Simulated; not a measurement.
Frontier orbitals of `CO[SiH](Cl)Cl`.

Z-matrix (Å, degrees):
```
C
O 1 1.415
H 1 1.093 2 110.8
H 1 1.093 2 110.9 3 121.5
H 1 1.090 2 107.7 3 -119.3
Si 2 1.613 1 126.6 3 -61.7
Cl 6 2.044 2 110.8 1 59.6
Cl 6 2.044 2 110.8 1 -59.5
H 6 1.467 2 107.9 1 -180.0
```

Total charge 0; spin multiplicity 1. The structure was optimised at the PBE0-D4/def2-TZVP level. It is one conformer, not always the lowest. Basis def2-TZVPP.

```tsv
functional	HOMO (eV)	LUMO (eV)	gap (eV)
PBE	-7.34	-0.37	6.97
PBE0	-8.89	0.60	9.49
HSE06 (plane-wave form)	-8.48	0.22	8.70
CAM-B3LYP	-10.31	1.68	11.99
ωB97M-V	-11.22	2.49	13.71
```

A quarter of exact exchange (PBE0) shifts PBE's HOMO by −1.55 eV and its LUMO by +0.97 eV; full exchange at long range (ωB97M-V) shifts them by −3.88 and +2.86 eV. The gap opens from 6.98 to 13.71 eV, since occupied levels lose self-interaction and empty ones feel all the electrons. A positive LUMO is unbound and depends on the basis.

Wall-clock times of runs on this molecule (9 atoms): PBE0-D4/def2-TZVPP single point, 3.3 s; PBE0-D4/def2-TZVP vibrational analysis, 2.3 min. They ran on 4 threads of Arm Neoverse V1. The hosts were shared with other jobs. The program was a development build.
